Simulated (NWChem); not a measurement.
|  | SMILES | formula | geometry optimised at |
|---|---|---|---|
| A | [SiH3][Te][SiH3] | Si2H6Te | PBE0/def2-SVP |
| B | [F][Ti](=[S])[Cl] | TiSClF | PBE-D3(BJ)/def2-SVP |
| C | [CH3][InH][OH] | CH5InO | PBE0/def2-SVP |
| D | [OH][Cd][SeH] | CdH2SeO | PBE0/def2-SVP |

Problem. Rank by vertical ionisation energy (ΔSCF), lowest first, as NWChem gives it at PBE/def2-SVP; def2 core potentials past Kr. Flexible species stand in one conformer each, which need not be the lowest.

Solution. A (8.32 eV), D (8.89 eV), C (9.52 eV), B (9.73 eV)
